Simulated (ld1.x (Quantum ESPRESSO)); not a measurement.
# Pseudopotential generation for chromium (Cr): PAW, PBE, fully relativistic.

* Element: Cr (Z = 24)
* Generator: ld1.x (Quantum ESPRESSO) 7.5
* Type: PAW
* Functional: PBE
* Relativity: fully relativistic
* Frozen core: [Ar]
* Valence charge: 6
* Reference configuration: 3d5 4s0 4p0 (charge +1)
* Partial waves: 4s (bound, empty): rcut 2.25, rcutus 2.35 bohr; 4s channel at 2.3 Ry: rcut 2.25, rcutus 2.35 bohr; 4p (bound, empty): rcut 2.00, rcutus 2.60 bohr; 4p channel at 2.75 Ry: rcut 2.00, rcutus 2.60 bohr; 3d (bound): rcut 2.05, rcutus 2.35 bohr; 3d channel at 1.55 Ry: rcut 2.05, rcutus 2.35 bohr
* Local potential: all-electron potential smoothed inside 2.40 bohr (lloc = -1)
* Core correction: a·sin(br)/r model core, default radius (ld1.x builds one for every PAW set, though the input has nlcc=.false.)
* Augmentation charge: PSQ, inside the norm-conserving radii

Open shells are filled in proportion to 2j + 1 (rel_dist='average').

Results:

```
Configuration tests                       : test run stopped at test 1 of 7 (negative rho)
Density cutoff estimated by the generator : 102 Ry
```

The ghost test of this file was not conclusive.

Generation and tests took about 1.6 s on one core of a shared server CPU.
